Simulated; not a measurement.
Values are calculated unless marked as measured or tabulated.
Ac II, configuration [Rn] 7s2 (the NIST ground configuration).

Level of theory: scalar-relativistic Kohn-Sham, LDA (Slater exchange, Perdew-Wang correlation), spin-unpolarised, spherical densities, finite nucleus; Fermi nuclear charge, rms radius 5.6697 fm (a radial shooting solver on a logarithmic mesh with Libxc functionals).

Energy parts (hartree):
| part | energy |
|---|---|
| total | -25678.2654 |
| kinetic | 29766.2966 |
| electron-nucleus | -64623.9945 |
| Hartree | 9610.9208 |
| exchange-correlation | -431.4884 |

Orbitals (lengths in bohr, moments of r in powers of bohr):
| orbital | occ. | eigenvalue (hartree) | <1/r> | <r^4> |
|---|---|---|---|---|
| 1s | 2 | -3929.114 | 115.6 | 2.339e-07 |
| 2s | 2 | -725.7086 | 27.23 | 0.00003254 |
| 2p | 6 | -610.1144 | 23.15 | 0.00002866 |
| 3s | 2 | -181.1672 | 10.06 | 0.001152 |
| 3p | 6 | -148.7785 | 8.905 | 0.001341 |
| 3d | 10 | -119.0889 | 8.295 | 0.001032 |
| 4s | 2 | -45.17883 | 4.379 | 0.02381 |
| 4p | 6 | -34.57676 | 3.883 | 0.03263 |
| 4d | 10 | -23.38278 | 3.506 | 0.04167 |
| 4f | 14 | -11.33081 | 3.154 | 0.05187 |
| 5s | 2 | -9.91331 | 1.946 | 0.4571 |
| 5p | 6 | -6.70071 | 1.682 | 0.7590 |
| 5d | 10 | -3.21177 | 1.372 | 1.688 |
| 6s | 2 | -1.75965 | 0.8226 | 11.53 |
| 6p | 6 | -0.99981 | 0.6587 | 27.54 |
| 7s | 2 | -0.34790 | 0.3215 | 416.5 |

The highest occupied level is 7s at -9.467 eV. The density falls to 0.001 e/bohr^3 at r = 5.13 bohr.

The calculation behind this took 0.21 s of wall time on one thread (processor not recorded).
